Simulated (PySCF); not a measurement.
Isomers of C5H5O2 (doublet state), one GFN2-xTB conformer each. Single-point energies are computed at B3LYP/pcH-1 (PySCF, gas phase, no added dispersion term), electronic only. GFN2-xTB treats the open shell by occupation alone, and not every SCF solution was tested for stability.

| SMILES | GFN2-xTB relative energy (kJ/mol) |
| --- | --- |
| CC1=[C]OC(=O)C1 | 125.3 |
| C#C[CH]COC=O | 208.6 |
| [CH2]C1=COC(=O)C1 | 0.0 |
| [H]/[C]=C(/C=O)CC=O | 309.6 |
| [CH]=C=CC(=O)OC | 165.7 |
| [CH2]Oc1ccco1 | 82.4 |

Conformers: `[CH:1]#[C:2][CH:3][CH2:4][O:5][CH:6]=[O:7]` (doublet state) with C2–C3–C4–O5 126°, C3–C4–O5–C6 113°, C4–O5–C6–O7 1°; `[CH2:1][C:2]1=[CH:3][O:4][C:5](=[O:6])[CH2:7]1` (doublet state) with H–C1–C2–C3 0° and 180°; `[H]/[C:1]=[C:2](/[CH:3]=[O:4])[CH2:5][CH:6]=[O:7]` (doublet state) with C1–C2–C3–O4 -178°, C1–C2–C5–C6 -99°, C2–C5–C6–O7 113°; `[CH:1]=[C:2]=[CH:3][C:4](=[O:5])[O:6][CH3:7]` (doublet state) with C2–C3–C4–O5 -179°, C3–C4–O6–C7 -179°; `[CH2:1][O:2][c:3]1[cH:4][cH:5][cH:6][o:7]1` (doublet state) with H–C1–O2–C3 -2° and -178°, C1–O2–C3–C4 -179°.

Task: What does B3LYP/pcH-1 give for the same structures?

Result: 
```json
{"SMILES": "[CH2]C1=COC(=O)C1", "B3LYP/pcH-1 E (Eh)": "-343.95806", "B3LYP/pcH-1 (kJ/mol)": "0.0", "GFN2-xTB (kJ/mol)": "0.0", "point group": "Cs"}
{"SMILES": "[CH]=C=CC(=O)OC", "B3LYP/pcH-1 E (Eh)": "-343.91108", "B3LYP/pcH-1 (kJ/mol)": "123.4", "GFN2-xTB (kJ/mol)": "165.7", "point group": "near Cs"}
{"SMILES": "CC1=[C]OC(=O)C1", "B3LYP/pcH-1 E (Eh)": "-343.90636", "B3LYP/pcH-1 (kJ/mol)": "135.7", "GFN2-xTB (kJ/mol)": "125.3", "point group": "Cs"}
{"SMILES": "[CH2]Oc1ccco1", "B3LYP/pcH-1 E (Eh)": "-343.89961", "B3LYP/pcH-1 (kJ/mol)": "153.5", "GFN2-xTB (kJ/mol)": "82.4", "point group": "Cs"}
{"SMILES": "C#C[CH]COC=O", "B3LYP/pcH-1 E (Eh)": "-343.89816", "B3LYP/pcH-1 (kJ/mol)": "157.3", "GFN2-xTB (kJ/mol)": "208.6", "point group": "C1"}
{"SMILES": "[H]/[C]=C(/C=O)CC=O", "B3LYP/pcH-1 E (Eh)": "-343.88371", "B3LYP/pcH-1 (kJ/mol)": "195.2", "GFN2-xTB (kJ/mol)": "309.6", "point group": "C1"}
```

Both levels put the same isomer lowest; measured from each level's own lowest isomer, the values differ by up to 114.4 kJ/mol ([H]/[C]=C(/C=O)CC=O: 309.6 against 195.2). Neighbours under 21 kJ/mol apart ([CH]=C=CC(=O)OC and CC1=[C]OC(=O)C1; CC1=[C]OC(=O)C1 and [CH2]Oc1ccco1; [CH2]Oc1ccco1 and C#C[CH]COC=O) can change places with a better method, another conformer or zero-point energy.

Timing: 6 timed runs behind this (inputs of 12 atoms) took 35 to 42 s of wall time each (median 38 s), on one thread of various Arm Neoverse and Intel Xeon processors (where recorded). Some hosts were shared, so the times are rough.
